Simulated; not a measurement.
Species: At3.5+. Configuration: [Xe] 4f14 5d10 6p(up 1.5, down 1.5) 6s(up 0.5, down 0) (fractional occupations, a model configuration). Method: scalar-relativistic Kohn-Sham, BLYP, spin-polarised, spherical densities, finite nucleus; Fermi nuclear charge, rms radius 5.5391 fm; computed with a radial shooting solver on a logarithmic mesh with Libxc functionals.

Unscreened Slater integrals over Kohn-Sham orbitals (eV). They are taken over the spin-up orbitals.

\begin{tabular}{lr}
integral & value \\ \hline
F0(6p,6p) & 11.183 \\
F2(6p,6p) & 6.1693 \\
F0(6p,6s) & 12.117 \\
G1(6p,6s) & 7.6826 \\
F0(6p,5d) & 13.542 \\
F2(6p,5d) & 4.6272 \\
G1(6p,5d) & 1.6311 \\
G3(6p,5d) & 1.4776 \\
F0(6p,5p) & 13.924 \\
F2(6p,5p) & 3.7720 \\
G0(6p,5p) & 0.67041 \\
G2(6p,5p) & 0.92069 \\
F0(6s,6s) & 13.479 \\
F0(6s,5d) & 15.797 \\
G2(6s,5d) & 3.1375 \\
F0(6s,5p) & 16.389 \\
G1(6s,5p) & 1.3976 \\
F0(5d,5d) & 22.118 \\
F2(5d,5d) & 11.691 \\
F4(5d,5d) & 7.8836 \\
F0(5d,5p) & 24.272 \\
F2(5d,5p) & 12.497 \\
G1(5d,5p) & 15.394 \\
G3(5d,5p) & 9.6428 \\
F0(5p,5p) & 27.366 \\
F2(5p,5p) & 14.784 \\
\end{tabular}

Derived for the open shells (J is the average intra-shell exchange parameter used in DFT+U). 6p: J = F2/5 = 1.234 eV.

Time and hardware: the calculation behind this took 0.26 s of wall time on one thread (processor not recorded).
